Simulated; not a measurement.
Worked example: B(CH3)(SiH3)2 → [SiH3]+ + B(CH3)(SiH3) + e⁻

Species: B(CH3)(SiH3)2, singlet; [SiH3]+ `[SiH3+]`, singlet; B(CH3)(SiH3), doublet. 

Shapes, held fixed at every level: PBE0-D4/def2-TZVP. Programs: an electronic-structure code. Electronic energies: no zero-point or thermal term.

At CCSD(T)/CBS estimate; 1 Eh = 27.2114 eV:

```
      species  energy (Eh)
B(CH3)(SiH3)2  -646.381159
      [SiH3]+  -290.511056
 B(CH3)(SiH3)  -355.438004
```

Task: Work out ΔE of the reaction at this level.

Result: 
1. Products less reactants: (-290.511056) + (-355.438004) − [(-646.381159)] = 0.432099 Eh = +11.76 eV.

Other levels give +11.38 (MP2/def2-SVP) to +11.76 eV (PBE-D4/def2-TZVPP). No measured value is set beside it here. Open shells run unrestricted unless RO is named. The CBS estimate extrapolates MP2 from def2-TZVPP and def2-QZVPP and adds CCSD(T) − MP2 in the triple-zeta set, cores frozen. The onset seen in experiment also holds zero-point changes and kinetic shifts.

Time and hardware: 18 of the runs behind this (inputs of 4 to 13 atoms) took 0.15 to 90 s of wall time each (median 3.4 s), on 2 threads of AMD EPYC 7R13 (where recorded), plus one NVIDIA H100 GPU for 5 of the runs. Some hosts and some GPUs were shared, so the times are rough. The program was a development build.
